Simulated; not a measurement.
Reaction (substitution at a C–O bond): `C[O][SnH]([CH3])[OH]` + `BNC` → `BN(C)C` + `[CH3][SnH]([OH])[OH]`

Gas-phase electronic energies from the program, PBE0-D4/def2-TZVP geometries. CCSD(T)/CBS adds triple-zeta CCSD(T) − MP2 to the extrapolated MP2 energy (def2 sets, frozen cores). DFT in def2-TZVPP. B3LYP here is the variant with VWN-RPA as its local correlation; programs differ in this. def2 core potentials past Kr. For Sn outer-core shells are correlated without core-valence functions, which leaves a few kJ/mol of doubt a bond. Each species was taken in one conformer, which may not be the lowest.

| level | ΔE (kcal/mol) | difference from CCSD(T)/CBS |
| --- | --- | --- |
| PBE-D4 | -9.4 | 0.7 |
| r2SCAN-D4 | -9.4 | 0.7 |
| PBE0-D4 | -9.5 | 0.6 |
| B3LYP-D4 | -8.6 | 1.5 |
| ωB97X-V | -9.1 | 1.0 |
| ωB97M-V | -9.5 | 0.6 |
| B2PLYP | -9.2 | 0.9 |
| PBE | -9.1 | 1.0 |
| r2SCAN | -9.4 | 0.7 |
| PBE0 | -9.3 | 0.8 |
| B3LYP | -8.2 | 1.9 |
| HF/def2-TZVPP | -6.9 | 3.2 |
| MP2/def2-TZVPP | -11.2 | -1.1 |
| SCS-MP2/def2-TZVPP | -10.2 | -0.1 |
| CCSD/def2-TZVPP | -9.7 | 0.4 |
| CCSD(T)/def2-TZVPP | -10.1 | 0.0 |
| HF/def2-QZVPP | -6.9 | 3.2 |
| MP2/def2-QZVPP | -11.3 | -1.2 |
| SCS-MP2/def2-QZVPP | -10.3 | -0.2 |
| HF/CBS(def2) | -6.9 | 3.2 |
| MP2/CBS(def2) | -11.3 | -1.2 |
| CCSD/CBS(def2) | -9.8 | 0.3 |
| CCSD(T)/CBS | -10.1 | 0 |

Largest T1 diagnostic among the species: 0.013.

In def2-TZVPP, CCSD(T) changes the Hartree–Fock value by −3.1 kcal/mol (the triples alone add −0.4 kcal/mol) and MP2 changes it by −4.3 kcal/mol.

CCSD(T)/CBS has its own doubt, a few kJ/mol and more with outer-core shells, so smaller differences from it don't rank the levels.

Wall-clock times of runs on species here (9 to 13 atoms): PBE0-D4/def2-TZVPP single point (4 runs), 0.85 to 47 s each on 2 to 4 threads, plus one NVIDIA H100 GPU for one of the runs; PBE0-D4/def2-TZVP vibrational analysis (3 runs), 28 s to 5 min each on 2 to 4 threads. They ran on AMD EPYC 7R13 or Arm Neoverse V2 (where recorded). Some hosts and some GPUs were shared, so the times are rough. The program was a development build.
